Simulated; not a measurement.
Values are calculated unless marked as measured or tabulated.
All-electron atom: Zn III in [Ar] 3d10 (the NIST ground configuration). Level of theory: non-relativistic Kohn-Sham, LB94 model potential, spin-unpolarised, spherical densities, point nucleus (a radial shooting solver on a logarithmic mesh with Libxc functionals).

Radial electron density D(r) = 4 pi r^2 rho(r):

```
   r/bohr * D(r) (the largest magnitude, 41.8, reaches the edge; | marks zero)
 0.002871 | *
 0.003769 |  *
 0.004947 |     *
 0.006441 |        *
 0.008455 |            *
   0.0111 |                  *
  0.01445 |                          *
  0.01897 |                                  *
   0.0249 |                                          *
  0.03242 |                                              *
  0.04255 |                                              *
  0.05541 |                                         *
  0.07273 |                                      *
  0.09546 |                                        *
   0.1243 |                                                 *
   0.1632 |                                                      *
   0.2142 |                                              *
   0.2789 |                                *
    0.366 |                         *
   0.4805 |                             *
   0.6256 |                               *
   0.8212 |                      *
    1.078 |           *
    1.404 |    *
    1.842 | *
    2.418 *
    3.149 *
    4.133 *
```

D(r) has 3 maxima, at r = 0.0363, 0.162, 0.573 bohr, and minima at 0.0763, 0.363 bohr, inside which lie 2.11, 11.01 electrons.

Time and hardware: the calculation behind this took 2.1 s on one thread (processor not recorded).
